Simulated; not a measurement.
`C[SiH2]CB(F)F` + `O[SiH2]N[SiH3]` → `C[SiH2]N[SiH2]O` + `FB(F)C[SiH3]`  (redistribution)

Program: an electronic-structure code. Geometries: PBE0-D4/def2-TZVP. ΔE: electronic, gas phase. CCSD(T)/CBS is the MP2 limit (def2-TZVPP, def2-QZVPP) plus CCSD(T) − MP2 in def2-TZVPP, frozen cores. Functionals use def2-TZVPP. Each species was taken in one conformer, which may not be the lowest.

`C[SiH2]CB(F)F`:

Cartesian coordinates in Å:
```
C 1.606 0.528 0.692
Si 0.367 0.741 -0.688
C -1.319 0.033 -0.206
B -1.248 -1.480 0.091
F -1.469 -2.396 -0.839
F -0.917 -1.945 1.289
H 2.575 0.946 0.410
H 1.750 -0.528 0.933
H 1.270 1.035 1.600
H 0.843 0.053 -1.920
H 0.189 2.185 -1.006
H -2.001 0.240 -1.034
H -1.646 0.589 0.677
```

`O[SiH2]N[SiH3]`:

Z-matrix (Å, degrees):
```
Si
N 1 1.720
O 1 1.645 2 114.4
H 1 1.488 2 105.6 3 -122.3
H 1 1.478 2 110.6 3 115.9
Si 2 1.729 1 127.5 3 -69.6
H 2 1.010 1 115.6 3 108.0
H 3 0.958 1 117.8 2 -59.6
H 6 1.484 2 106.8 1 -9.4
H 6 1.489 2 112.5 1 110.3
H 6 1.488 2 111.1 1 -129.3
```

`C[SiH2]N[SiH2]O`:

Cartesian coordinates in Å:
```
C -1.924 1.504 -0.413
Si -0.448 0.870 0.535
N -0.044 -0.759 0.104
Si 1.465 -1.344 -0.471
O 2.668 -1.352 0.652
H -1.733 1.487 -1.488
H -2.808 0.892 -0.215
H -2.157 2.531 -0.120
H -0.740 0.983 1.993
H 0.765 1.675 0.232
H -0.760 -1.459 0.234
H 1.198 -2.720 -0.972
H 2.002 -0.462 -1.531
H 2.516 -1.847 1.459
```

`FB(F)C[SiH3]`:

Cartesian coordinates in Å:
```
F -1.166 -1.821 1.173
B -0.998 -0.511 1.077
F -1.077 0.169 2.210
C -0.689 0.178 -0.272
Si 1.161 0.268 -0.629
H -1.061 1.207 -0.277
H -1.142 -0.371 -1.102
H 1.851 1.039 0.437
H 1.382 0.942 -1.934
H 1.739 -1.099 -0.684
```

```csv
level,ΔE (kJ/mol)
r2SCAN,-2.4
PBE0,-2.8
MP2/def2-TZVPP,-1.8
HF/def2-QZVPP,-3.1
```

What does CCSD(T)/CBS give? (An estimate is asked.)

The calculation gave: -2.2 kJ/mol. The listed levels differ from it by -0.2, -0.6, 0.4, -0.9 kJ/mol.

Largest T1 diagnostic among the species: 0.012.

CCSD(T)/CBS has its own doubt, a few kJ/mol and more with outer-core shells, so smaller differences from it don't rank the levels.

Wall-clock times of runs on species here (10 to 14 atoms): PBE0-D4/def2-TZVPP single point (4 runs), 2.2 to 7 s each on 2 to 4 threads, plus one NVIDIA H100 GPU for 2 of the runs; MP2/def2-QZVPP single point (4 runs), 3.2 to 17 s each on 2 to 4 threads, plus one NVIDIA H100 GPU for 2 of the runs; PBE0-D4/def2-TZVP relaxation (4 runs), 25 to 38 s each on 2 to 4 threads, plus one NVIDIA H100 GPU for 2 of the runs; CCSD(T)/def2-TZVPP single point (4 runs), 7 s to 2 min each on 2 to 4 threads, plus one NVIDIA H100 GPU for 2 of the runs. They ran on various AMD EPYC and Arm Neoverse processors. The hosts and some GPUs were shared with other jobs. The program was a development build.
